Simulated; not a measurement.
Task: Bk X, configuration [Rn] 7s2 (not the ground configuration). Calculated with a radial shooting solver on a logarithmic mesh with Libxc functionals: Dirac Kohn-Sham, PBE, spin-unpolarised, spherical densities, finite nucleus; Fermi nuclear charge, rms radius 5.82 fm (estimated from 0.836 A^(1/3) + 0.57 fm).

Spin-orbit splittings of the eigenvalues, e(l+1/2) - e(l-1/2), with zeta = 2 splitting/(2l+1) and mean radii in bohr:

| shell | occ. | splitting (eV) | zeta (eV) | <r> j=l-1/2 | <r> j=l+1/2 |
|---|---|---|---|---|---|
| 2p | 6 | 4995 | 3330 | 0.04177 | 0.05271 |
| 3p | 6 | 1167 | 777.9 | 0.1271 | 0.1467 |
| 3d | 10 | 229.2 | 91.69 | 0.1261 | 0.1317 |
| 4p | 6 | 313.0 | 208.6 | 0.2907 | 0.3285 |
| 4d | 10 | 56.50 | 22.60 | 0.3230 | 0.3340 |
| 4f | 14 | 15.42 | 4.407 | 0.3180 | 0.3233 |
| 5p | 6 | 81.34 | 54.23 | 0.6147 | 0.6885 |
| 5d | 10 | 12.83 | 5.133 | 0.7446 | 0.7674 |
| 6p | 6 | 21.10 | 14.06 | 1.250 | 1.387 |
| 6d | 0 | 3.060 | 1.224 | 1.596 | 1.636 |
| 7p | 0 | ? | ? | 2.297 | 2.492 |

Estimate the 7p splitting.

Result: 7.182 eV (zeta = 4.788 eV).

Cost: the run behind this took 0.2 s on one thread (processor not recorded).
